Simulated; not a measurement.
`B/C=C(\F)Cl` + `FC([SiH3])S` → `BSC(F)[SiH3]` + `C=C(F)Cl` at 700 K and 1 bar (ligand exchange at a B–C bond).

Calculated with an electronic-structure code (gas phase, PBE0-D4/def2-TZVP geometries, no zero-point term in ΔE). CCSD(T)/CBS is the MP2 limit (def2-TZVPP, def2-QZVPP) plus CCSD(T) − MP2 in def2-TZVPP, frozen cores. One conformer a species, not always the lowest.

| species | CCSD(T)/CBS energy (Eh) | H − E (kJ/mol) | S (J/(mol·K)) |
| --- | --- | --- | --- |
| `B/C=C(\F)Cl` | -662.22491 | 185.0 | 405.5 |
| `FC([SiH3])S` | -827.68200 | 211.1 | 427.5 |
| `BSC(F)[SiH3]` | -853.08988 | 261.6 | 489.5 |
| `C=C(F)Cl` | -636.83922 | 138.6 | 349.9 |

H − E and S are ideal-gas, rigid-rotor, harmonic terms from PBE0-D4/def2-TZVP, for one conformer and one mirror image of each species. 1 Eh = 2625.50 kJ/mol, R = 8.31446 J/(mol·K).

**Question.** By hand: ΔE, ΔH, ΔS and ΔG.

**Answer.** ΔE = (-853.08988) + (-636.83922) − (-662.22491) − (-827.68200) = -0.02219 Eh = -58.3 kJ/mol. Δ(H − E) = 261.6 + 138.6 − 185.0 − 211.1 = 4.1, so ΔH = -54.2 kJ/mol. ΔS = 489.5 + 349.9 − 405.5 − 427.5 = 6.4 J/(mol·K). ΔG = -54.2 − 700 × (6.4)/1000 = -58.7 kJ/mol.

**Question.** By hand: the equilibrium constant, and the temperature at which ΔG would vanish if ΔH and ΔS stayed fixed.

**Answer.** log₁₀ K = −ΔG/(RT ln 10) = 4.4. ΔH and −TΔS have one sign here, so there is no such temperature.

The number of gas molecules stays the same, so ΔS is small and ΔH decides. A doubt of 5 kJ/mol in ΔE shifts log₁₀ K by 0.4 here. Other conformers and mirror images would add mixing entropy, several J/(mol·K) or more a flexible species. Modes under 60 cm⁻¹, often nearly free rotors, make the harmonic entropy too high. These are equilibria of isolated gas molecules and say nothing of rates. Largest T1 diagnostic: 0.014 (customary marks: 0.02 for closed shells, 0.045 for open ones).

ΔS is within the doubt of such terms, so its sign, and with it that verdict, could turn.

Wall-clock times of runs on species here (6 to 11 atoms): PBE0-D4/def2-TZVPP single point (4 runs), 2.8 to 3.6 s each; MP2/def2-QZVPP single point (4 runs), 20 to 23 s each; PBE0-D4/def2-TZVP relaxation (4 runs), 24 to 64 s each; CCSD(T)/def2-TZVPP single point (4 runs), 21 s to 2.5 min each; PBE0-D4/def2-TZVP vibrational analysis (4 runs), 73 s to 2.7 min each. They ran on 2 to 4 threads of Arm Neoverse V1 or Arm Neoverse V2 (where recorded). Some hosts were shared, and the program was a development build.
